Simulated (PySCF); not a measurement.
1-chloro-2-fluorocyclobutene (C4H4ClF), SMILES C1(CCC=1F)Cl. Heavy atoms are numbered as in [F:1][C:2]1=[C:3]([Cl:4])[CH2:5][CH2:6]1. Hydrogens are named by the atom that carries them.

Geometry: PBE0-D3(BJ)/def2-SVP.

The numbers are results of PySCF with PBE/def2-TZVP, not measurements.

ESP charges are fitted to the potential on shells at 1.4 to 2.0 van der Waals radii. Atomic charges (e), one atom of each kind:

| atom | Löwdin | IAO | ESP fit | Mulliken | meta-Löwdin |
|---|---|---|---|---|---|
| F1 | 0.25 | -0.22 | -0.16 | -0.14 | -0.21 |
| C2 | -0.33 | 0.26 | 0.30 | 0.16 | 0.25 |
| C3 | -0.50 | -0.11 | -0.10 | -0.07 | -0.09 |
| Cl4 | 0.42 | 0.01 | -0.06 | -0.08 | -0.01 |
| C5 (CH2) | -0.20 | -0.25 | -0.18 | -0.12 | -0.19 |
| C6 (CH2) | -0.19 | -0.28 | -0.28 | -0.16 | -0.22 |
| H on C5 | 0.14 | 0.15 | 0.11 | 0.10 | 0.12 |
| H on C6 | 0.14 | 0.15 | 0.12 | 0.10 | 0.12 |

Computed Mayer and Wiberg (Löwdin basis) orders of the bonds:
```csv
bond,Mayer,Wiberg
F1–C2,1.17,1.84
C2–C3,1.64,1.81
C3–Cl4,1.13,1.81
C3–C5,1.04,1.18
C2–C6,1.11,1.18
C5–C6,1.07,1.11
```
